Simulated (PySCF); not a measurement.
C4H3ClF2, SMILES CC(Cl)=C=C(F)F. Atoms are numbered in the order given.

```xyz
10

C      1.6996    -1.6367     0.0000
C      0.3776    -0.9299     0.0000
Cl    -1.0068    -2.0323     0.0000
C      0.1793     0.3640     0.0000
C     -0.0208     1.6538     0.0000
F     -0.1324     2.4069    -1.0811
F     -0.1324     2.4069     1.0811
H      1.7798    -2.2842    -0.8876
H      1.7798    -2.2842     0.8876
H      2.5260    -0.9134     0.0000
```

Coordinates come from a B3LYP-D3(BJ)/def2-SVP optimisation. This is a generated structure with no PubChem entry under its InChIKey; it may be hypothetical.

Computed with PBE/def2-TZVP in PySCF.

ESP charges are fitted to the potential on shells at 1.4 to 2.0 van der Waals radii. Atomic charges (e):

```tsv
atom	meta-Löwdin	ESP fit	IAO
C1	-0.35	-0.51	-0.43
C2	0.06	0.29	0.04
Cl3	…	-0.11	-0.03
C4	…	-0.34	-0.16
C5	…	0.41	0.52
F6	-0.21	-0.13	-0.22
F7	-0.21	-0.13	-0.22
H8	0.14	0.17	0.17
H9	0.14	0.17	0.17
H10	0.14	0.18	0.17
```

Task: Some entries are withheld; supply them. (An estimate is asked for; the answer gives what the named calculation found.)

Result: 
- Cl3, meta-Löwdin: -0.05
- C4, meta-Löwdin: -0.16
- C5, meta-Löwdin: 0.49

Computed Mayer and Wiberg (Löwdin basis) orders of the bonds:
```
bond    Mayer  Wiberg
------  -----  ------
C1–C2    0.99    1.29
C2–Cl3   1.12    1.60
C2–C4    1.80    1.97
C4–C5    1.82    1.95
C5–F6    1.19    1.81
C5–F7    1.19    1.81
C1–H8    0.94    0.88
C1–H9    0.94    0.88
C1–H10   0.96    0.88
```
